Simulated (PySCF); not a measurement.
The aim was a calculation of C$_{2}$H$_{8}$GaN (SMILES [CH3][Ga]([CH3])[NH2]), singlet, geometry from GFN2-xTB (such geometries of metal compounds can be far from the true shape) with WB97X/STO-3G (PySCF).

PySCF was given this input:
```python
from pyscf import gto, scf, dft

mol = gto.M(
    atom='''
Ga   -0.00709451    0.00460620   -0.00714112
C    -1.47199618   -1.39543412   -0.17665421
H    -1.03944064   -2.37467805   -0.39585468
H    -2.17872222   -1.14504898   -0.97070797
H    -2.02896157   -1.48152489    0.75972005
C     0.13033080    1.80004736   -0.94945224
H     0.26125667    1.66657442   -2.02620221
H     0.98208639    2.36703510   -0.56726568
H    -0.77564079    2.39282419   -0.80161230
N     1.35270193   -0.41356163    1.13700129
H     2.15140436    0.17015384    1.35088087
H     1.42902616   -1.27087592    1.67004633
''',
    basis='sto-3g',
    verbose=4,
)

mf = dft.RKS(mol)
mf.xc = 'wb97x'
mf.disp = 'd3-bj'
mf.kernel()
mf.analyze()
```

What the program printed (banner, timings and long lists left out):

```
number of shells = 25
number of NR pGTOs = 123
number of NR cGTOs = 41
basis = sto-3g
ecp = {}

******** <class 'pyscf.dft.rks.RKS'> ********
method = RKS
initial guess = minao
damping factor = 0
level_shift factor = 0
DIIS = <class 'pyscf.scf.diis.CDIIS'>
diis_start_cycle = 1
diis_space = 8
diis_damp = 0
SCF conv_tol = 1e-09
SCF conv_tol_grad = None
SCF max_cycles = 50
direct_scf = True
direct_scf_tol = 1e-13
XC library pyscf.dft.libxc version 7.1.2
    S. Lehtola, C. Steigemann, M. J. T. Oliveira, and M. A. L. Marques,  SoftwareX 7, 1–5 (2018)
XC functionals = wb97x
    J.-D. Chai and M. Head-Gordon,  J. Chem. Phys. 128, 084106 (2008)
radial grids:
    Treutler-Ahlrichs [JCP 102, 346 (1995); DOI:10.1063/1.469408] (M4) radial grids

becke partition: Becke, JCP 88, 2547 (1988); DOI:10.1063/1.454033
pruning grids: <function nwchem_prune>
grids dens level: 3
symmetrized grids: False
atomic radii adjust function: <function treutler_atomic_radii_adjust>
small_rho_cutoff = 0
Set gradient conv threshold to 3.16228e-05
Initial guess from minao.
tot grids = 141512
Traceback (most recent call last):
  File "input.py", line 25, in <module>
  File "<string>", line 2, in kernel
  File "site-packages/pyscf/scf/hf.py", line 2099, in scf
  File "site-packages/pyscf/scf/hf.py", line 133, in kernel
  File "site-packages/pyscf/scf/hf.py", line 311, in energy_tot
  File "site-packages/pyscf/scf/dispersion.py", line 256, in check_disp
ValueError: Unknown dispersion version d3-bj.
```

Question: Diagnose this run.

Answer: The dispersion key is misspelt. The program stops before any SCF cycle: `ValueError: Unknown dispersion version d3-bj.`. Mend: drop it, as the mended run does, or spell it d3bj.
```diff
 mf.xc = 'wb97x'
-mf.disp = 'd3-bj'
 mf.kernel()
```
The mended run converges to -2036.40118 Eh.
